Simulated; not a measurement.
C₆₄H₆₂⁻, a nanocrystal cut from hexagonal diamond. Charge -1, multiplicity 2. Geometry PBE-D4/def2-SVP, that of the neutral singlet; atoms count from 1.

```xyz
126

C     0.039   -2.753    2.417
C    -1.237   -3.565    2.165
C    -0.333   -1.309    2.875
C    -1.853   -1.095    2.933
C    -0.956    1.157    3.676
C    -2.225    0.349    3.400
C    -2.037   -2.852    1.069
C    -2.401   -1.407    1.532
C    -3.044    1.058    2.319
C     2.405   -0.169    3.278
C     2.109    1.281    3.714
C     1.263   -4.148    0.672
C     2.175   -1.870    1.383
C     0.903   -2.705    1.132
C     1.824   -0.427    1.875
C     0.277   -0.256    1.919
C     1.232    1.973    2.658
C    -0.092    1.214    2.402
C     0.676   -4.423   -0.717
C    -0.846   -4.248   -0.698
C     0.079   -1.985    0.024
C    -1.218   -2.806   -0.245
C    -0.297   -0.518    0.494
C    -1.845   -0.356    0.541
C    -0.924    1.938    1.281
C    -2.234    1.112    1.010
C    -1.265    3.408    1.698
C    -2.016   -2.069   -1.339
C    -2.419   -0.628   -0.881
C    -3.951   -0.471   -0.850
C    -3.054    1.770   -0.126
C    -4.326    0.975   -0.465
C     4.326   -0.975    0.466
C     3.055   -1.770    0.126
C     3.952    0.471    0.850
C     2.419    0.628    0.881
C     2.016    2.069    1.339
C     1.265   -3.408   -1.698
C     2.234   -1.112   -1.010
C     0.924   -1.938   -1.281
C     1.845    0.356   -0.541
C     0.297    0.518   -0.494
C     1.218    2.806    0.245
C    -0.079    1.985   -0.024
C     0.846    4.248    0.698
C    -0.676    4.423    0.717
C     0.092   -1.214   -2.402
C    -1.232   -1.973   -2.658
C    -0.277    0.256   -1.919
C    -1.824    0.427   -1.875
C    -0.903    2.705   -1.132
C    -2.175    1.870   -1.383
C    -1.262    4.148   -0.672
C    -2.109   -1.281   -3.714
C    -2.405    0.169   -3.278
C     3.044   -1.058   -2.319
C     2.401    1.407   -1.532
C     2.037    2.852   -1.069
C     2.225   -0.349   -3.400
C     0.956   -1.157   -3.676
C     1.853    1.095   -2.933
C     0.333    1.309   -2.875
C     1.237    3.565   -2.166
C    -0.039    2.753   -2.417
H     0.648   -3.244    3.208
H    -1.835   -3.660    3.093
H    -0.998   -4.604    1.873
H     0.077   -1.156    3.889
H    -2.291   -1.806    3.659
H    -0.390    0.715    4.518
H    -1.219    2.184    4.003
H    -2.826    0.284    4.330
H    -2.972   -3.416    0.856
H    -3.502   -1.326    1.565
H    -4.011    0.543    2.166
H    -3.304    2.085    2.648
H     1.978   -0.902    3.991
H     3.493   -0.376    3.273
H     1.621    1.311    4.709
H     3.049    1.863    3.817
H     0.895   -4.897    1.402
H     2.363   -4.284    0.640
H     2.760   -2.387    2.177
H     0.997    2.991    3.028
H     0.936   -5.452   -1.043
H    -1.314   -5.002   -0.033
H    -1.253   -4.456   -1.709
H    -0.886    3.629    2.715
H    -2.360    3.559    1.758
H    -2.942   -2.658   -1.527
H    -4.381   -1.204   -0.139
H    -4.372   -0.750   -1.837
H    -3.365    2.784    0.194
H    -5.038    0.995    0.383
H    -4.839    1.488   -1.307
H     4.839   -1.488    1.307
H     5.038   -0.995   -0.383
H     3.365   -2.784   -0.194
H     4.372    0.750    1.837
H     4.381    1.205    0.139
H     2.942    2.658    1.527
H     2.360   -3.559   -1.757
H     0.886   -3.629   -2.715
H     1.254    4.456    1.709
H     1.314    5.002    0.032
H    -0.936    5.452    1.043
H    -0.997   -2.991   -3.028
H    -2.760    2.387   -2.177
H    -2.363    4.284   -0.640
H    -0.894    4.897   -1.402
H    -3.049   -1.863   -3.817
H    -1.621   -1.311   -4.709
H    -3.493    0.376   -3.272
H    -1.978    0.903   -3.992
H     3.304   -2.085   -2.648
H     4.011   -0.543   -2.166
H     3.502    1.326   -1.565
H     2.972    3.416   -0.856
H     2.826   -0.284   -4.330
H     1.219   -2.184   -4.003
H     0.390   -0.715   -4.518
H     2.291    1.806   -3.659
H    -0.077    1.156   -3.889
H     0.998    4.604   -1.873
H     1.835    3.660   -3.093
H    -0.648    3.244   -3.208
```

Single mean-field runs in def2-SVP are fitted with def2-universal-jkfit. The highest occupied level of the charge -1 doublet lies above zero (up to 2.97 eV). By energy differences it is unbound by 1.98 eV (vertical, to the charge 0 singlet, at PBE0-D4/def2-SVP) and held by the finite basis.

Problem. Estimate the Mulliken populations of the heavy atoms from the PBE0/def2-SVP orbitals of the program.

Solution. 
```csv
atom,charge (e),spin (α − β)
C1,0.00,0.00
C2,0.23,-0.01
C3,0.05,0.00
C4,0.04,-0.01
C5,0.27,-0.01
C6,-0.10,0.00
C7,0.00,0.00
C8,0.05,0.00
C9,0.27,-0.01
C10,0.12,-0.01
C11,0.12,-0.01
C12,0.19,-0.01
C13,0.14,0.00
C14,-0.22,0.00
C15,-0.22,0.00
C16,-0.10,0.00
C17,0.02,0.00
C18,-0.30,0.00
C19,-0.15,0.00
C20,0.19,-0.01
C21,-0.16,0.00
C22,-0.22,0.00
C23,0.04,0.00
C24,-0.10,0.00
C25,-0.05,0.00
C26,-0.30,0.00
C27,0.14,-0.01
C28,0.14,0.00
C29,-0.22,0.00
C30,0.12,-0.01
C31,0.02,0.00
C32,0.12,-0.01
C33,0.12,-0.01
C34,0.02,0.00
C35,0.12,-0.01
C36,-0.22,0.00
C37,0.14,0.00
C38,0.14,-0.01
C39,-0.30,0.00
C40,-0.05,0.00
C41,-0.10,0.00
C42,0.04,0.00
C43,-0.22,0.00
C44,-0.16,0.00
C45,0.19,-0.01
C46,-0.15,0.00
C47,-0.30,0.00
C48,0.02,0.00
C49,-0.10,0.00
C50,-0.22,0.00
C51,-0.22,0.00
C52,0.14,0.00
C53,0.19,-0.01
C54,0.12,-0.01
C55,0.12,-0.01
C56,0.27,-0.01
C57,0.05,0.00
C58,0.00,0.00
C59,-0.10,0.00
C60,0.27,-0.01
C61,0.03,-0.01
C62,0.05,0.00
C63,0.23,-0.01
C64,0.00,0.00
```
Mulliken values and Mayer orders depend strongly on the basis.

Problem. Where does the spin sit?

Solution. Summed by element: C -0.32, H 1.32, of 1 unpaired in all. Largest on single atoms: H68 0.03, H74 0.03, H123 0.03.

Problem. And the Mayer bond orders between bonded heavy atoms (over 0.3, the first 40 of 97)?

Solution. C1–C2 1.09 (1.53 Å); C1–C3 0.96 (1.56 Å); C1–C14 1.01 (1.55 Å); C2–C7 1.09 (1.53 Å); C3–C4 1.11 (1.54 Å); C3–C16 1.05 (1.55 Å); C4–C6 0.95 (1.56 Å); C4–C8 1.11 (1.54 Å); C5–C6 1.12 (1.53 Å); C5–C18 1.07 (1.54 Å); C6–C9 1.12 (1.53 Å); C7–C8 0.96 (1.56 Å); C7–C22 1.01 (1.55 Å); C8–C24 1.05 (1.55 Å); C9–C26 1.07 (1.54 Å); C10–C11 1.09 (1.54 Å); C10–C15 1.05 (1.54 Å); C11–C17 1.09 (1.54 Å); C12–C14 1.01 (1.56 Å); C12–C19 1.07 (1.53 Å); C13–C14 1.01 (1.54 Å); C13–C15 0.94 (1.56 Å); C13–C34 1.04 (1.54 Å); C14–C21 0.96 (1.56 Å); C15–C16 1.01 (1.56 Å); C15–C36 1.00 (1.57 Å); C16–C18 0.83 (1.59 Å); C16–C23 1.01 (1.56 Å); C17–C18 1.00 (1.55 Å); C17–C37 1.04 (1.54 Å); C18–C25 0.98 (1.57 Å); C19–C20 1.07 (1.53 Å); C19–C38 1.07 (1.53 Å); C20–C22 1.01 (1.56 Å); C21–C22 0.96 (1.56 Å); C21–C23 0.83 (1.59 Å); C21–C40 0.98 (1.55 Å); C22–C28 1.01 (1.54 Å); C23–C24 1.01 (1.56 Å); C23–C42 1.03 (1.55 Å).
